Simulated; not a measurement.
`C[O][Sn]([F])([F])[F]` + NH₃ → `C[O][Sn]([NH2])([F])[F]` + H–F at 600 K and 1 bar (ligand exchange at the Sn–F bond).

Gas-phase electronic energies from the program, PBE0-D4/def2-TZVP geometries. CCSD(T)/CBS is the MP2 limit (def2-TZVPP, def2-QZVPP) plus CCSD(T) − MP2 in def2-TZVPP, frozen cores. This one scheme is used for every species. Elements past krypton have def2 core potentials. For Sn outer-core shells are correlated without core-valence functions, which leaves a few kJ/mol of doubt a bond. Each species was taken in one conformer, which may not be the lowest.

| species | CCSD(T)/CBS energy (Eh) | H − E (kJ/mol) | S (J/(mol·K)) |
| --- | --- | --- | --- |
| `C[O][Sn]([F])([F])[F]` | -628.53137 | 191.3 | 496.6 |
| NH₃ | -56.50880 | 112.4 | 219.5 |
| `C[O][Sn]([NH2])([F])[F]` | -584.63463 | 261.4 | 526.1 |
| H–F | -100.39570 | 42.3 | 194.0 |

H − E and S are ideal-gas, rigid-rotor, harmonic terms from PBE0-D4/def2-TZVP, for one conformer and one mirror image of each species. 1 Eh = 2625.50 kJ/mol, R = 8.31446 J/(mol·K).

Q: By hand: ΔE, ΔH, ΔS and ΔG.

A: ΔE = (-584.63463) + (-100.39570) − (-628.53137) − (-56.50880) = 0.00984 Eh = 25.8 kJ/mol. Δ(H − E) = 261.4 + 42.3 − 191.3 − 112.4 = 0.0, so ΔH = 25.8 kJ/mol. ΔS = 526.1 + 194.0 − 496.6 − 219.5 = 4.0 J/(mol·K). ΔG = 25.8 − 600 × (4.0)/1000 = 23.4 kJ/mol.

Q: By hand: the equilibrium constant, and the temperature at which ΔG would vanish if ΔH and ΔS stayed fixed.

A: log₁₀ K = −ΔG/(RT ln 10) = -2.0. ΔG = 0 at ΔH/ΔS = 6450 K, far beyond where these terms or the molecules hold.

The number of gas molecules stays the same, so ΔS is small and ΔH decides. A doubt of 5 kJ/mol in ΔE shifts log₁₀ K by 0.4 here. Other conformers and mirror images would add mixing entropy, several J/(mol·K) or more a flexible species. Modes under 60 cm⁻¹, often nearly free rotors, make the harmonic entropy too high. These are equilibria of isolated gas molecules and say nothing of rates. Largest T1 diagnostic: 0.015 (customary marks: 0.02 for closed shells, 0.045 for open ones).

Wall times of runs on species here (2 to 11 atoms): PBE0-D4/def2-TZVPP single point (4 runs), 0.15 to 5.5 s each on 2 to 4 threads; CCSD(T)/def2-TZVPP single point (4 runs), 0.25 s to 4.4 min each on 2 to 4 threads, plus one NVIDIA H100 GPU for one of the runs; PBE0-D4/def2-TZVP relaxation (4 runs), 0.76 to 48 s each on 2 to 4 threads, plus one NVIDIA H100 GPU for one of the runs; PBE0-D4/def2-TZVP vibrational analysis (4 runs), 1.2 s to 2.4 min each on 2 to 4 threads, plus one NVIDIA H100 GPU for one of the runs. The processor was AMD EPYC 7R13 (where recorded). Some hosts and some GPUs were shared, and the program was a development build.
